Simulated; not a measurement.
Problem. Coulomb parameter of the 5f shell of neutral plutonium in the model configuration [Rn] 5f5 7s2 7p1, as a second difference U = [E(n + 0.5) + E(n - 0.5) - 2 E(n)] / (0.5)^2 with all orbitals relaxed. "Bare": the charge of the atom changes with n. "Screened": the 7p shell takes up the change at fixed total charge, which measures U(5f,5f) + U(7p,7p) - 2 U(5f,7p). Method: scalar-relativistic Kohn-Sham, PBE, spin-unpolarised, spherical densities, point nucleus; computed with a radial shooting solver on a logarithmic mesh with Libxc functionals. Estimate both.

Solution. U(bare) = 10.468 eV, U(screened by 7p) = 5.188 eV, against the Slater integral F0(5f,5f) = 18.856 eV with frozen orbitals. The step up makes a negative ion, whose loosely bound charge lowers the bare value.

Run times: 5 timed runs behind this took 0.19 to 0.23 s of wall time each (median 0.21 s), on one thread (processor not recorded).
